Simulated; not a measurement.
Z-matrix (Å, degrees):
```
C
B 1 1.563
H 1 1.096 2 110.5
H 1 1.096 2 110.5 3 116.3
H 1 1.093 2 112.8 3 -121.8
O 2 1.359 1 117.7 3 121.7
Si 2 2.044 1 122.0 3 -58.3
H 6 0.961 2 114.0 1 -180.0
H 7 1.491 2 111.4 1 60.2
H 7 1.495 2 111.4 1 -179.7
H 7 1.491 2 111.5 1 -59.6
```

Charge 0, multiplicity 1.

Question: List the PBE0/def2-TZVPP orbital energies in eV (the Gaussian-basis code of the program). (Estimate.)

Answer: the program gave: Occupied: -1802.03, -523.45, -277.43, -185.17, -144.43, -99.09, -99.09, -99.06, -29.05, -19.67, -15.86, -15.13, -12.12, -11.52, -11.30, -10.49, -10.35, -9.57, -9.55, -7.66. Lowest empty: -0.72, 0.50, 1.06, 1.50, 1.95, 2.10, 2.22, 2.98.
